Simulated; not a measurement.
Reactions of `[CH3][ZnH]`.

Isolated molecules relaxed with PBE0-D4/def2-TZVP; ΔE leaves out vibrations. CBS: MP2 limit from def2 TZ/QZ plus the TZ coupled-cluster correction, frozen cores. This one scheme is used for every species. Elements past krypton have def2 core potentials. For I, In outer-core shells are correlated without core-valence functions, which leaves a few kJ/mol of doubt a bond. Scalar relativity is left out up to krypton. Each species was taken in one conformer, which may not be the lowest.

(1) Order these by ΔE at CCSD(T)/CBS, lowest first. (An estimate is asked.)
A. `[CH3][ZnH]` + `C[SiH2]O` → `O[SiH2][CH2][ZnH]` + CH₄
B. `[CH3][ZnH]` + `C[SiH2]O` → `C[SiH2][O][ZnH]` + CH₄
C. `[CH3][ZnH]` + `F[Si](F)(F)CS` → `[CH3][Zn][CH2]S` + `F[SiH](F)F`
D. `[CH3][ZnH]` + `[SH][InH2]` → `C[S][InH2]` + `[ZnH2]`
E. `[CH3][ZnH]` + `[AlH2][CH2]CI` → `[CH3][Zn][CH2][AlH2]` + `CI`

Largest T1 diagnostic: 0.016, for `[ZnH2]`.

Results:

(1) B (-24.0 kcal/mol), E (-14.5 kcal/mol), A (-7.2 kcal/mol), C (+2.3 kcal/mol), D (+12.6 kcal/mol).

Wall-clock times of runs on species here: PBE0-D4/def2-TZVP vibrational analysis (10 runs), 1.7 s to 3.7 min each. They ran on 2 to 4 threads of various AMD EPYC and Arm Neoverse processors (where recorded), plus one NVIDIA H100 GPU for 2 of the runs. Some shared hosts and GPUs; development build.
